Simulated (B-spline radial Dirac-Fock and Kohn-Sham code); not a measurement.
# Photoabsorption cross section of Cm⁴⁺ by shell

System: the Cm⁴⁺ ion in the configuration [Rn] 5f6.

These are calculated numbers from a B-spline atomic structure program; the model is Dirac-Hartree-Slater photoionisation with all multipoles and Dirac-Fock thresholds.

Computed thresholds (eV): K 128282.0, L1 24584.7, L2 23704.9, L3 19022.6, M1 6398.6, M2 6000.0, M3 4900.0, M4 4280.2, M5 4065.2, N1 1744.6, N2 1562.0, N3 1266.5, N4 977.3, N5 923.8, N6 541.3, N7 527.3, O1 442.1, O2 366.8, O3 294.2, O4 180.9, O5 169.9, O6 52.16, O7 50.71, P1 104.3, P2 78.95, P3 65.26.

```
photon energy (eV)  total (b)  K (%)  L (%)  M (%)  N (%)  O (%)  P (%)
              80.8  1.489e+07      –      –      –      –   89.6   10.4
               562  2.123e+06      –      –      –   68.3   29.6    2.1
               600  3.653e+06      –      –      –   82.5   16.4    1.1
              1000  3.078e+06      –      –      –   88.3   11.0    0.7
              1110  2.575e+06      –      –      –   87.9   11.4    0.7
              1400  1.779e+06      –      –      –   87.8   11.5    0.7
            5414.7     337600      –      –   72.9   22.3    4.4    0.4
              6000     260000      –      –   72.5   22.6    4.5    0.4
              7050     193800      –      –   75.0   20.4    4.2    0.4
           22162.9      24320      –   56.6   32.3    8.7    2.1    0.3
             35100      12230      –   74.2   19.1    5.2    1.3    0.2
             50100       4846      –   74.7   18.7    5.1    1.3    0.2
             80000       1400      –   74.9   18.5    5.0    1.3    0.2
```
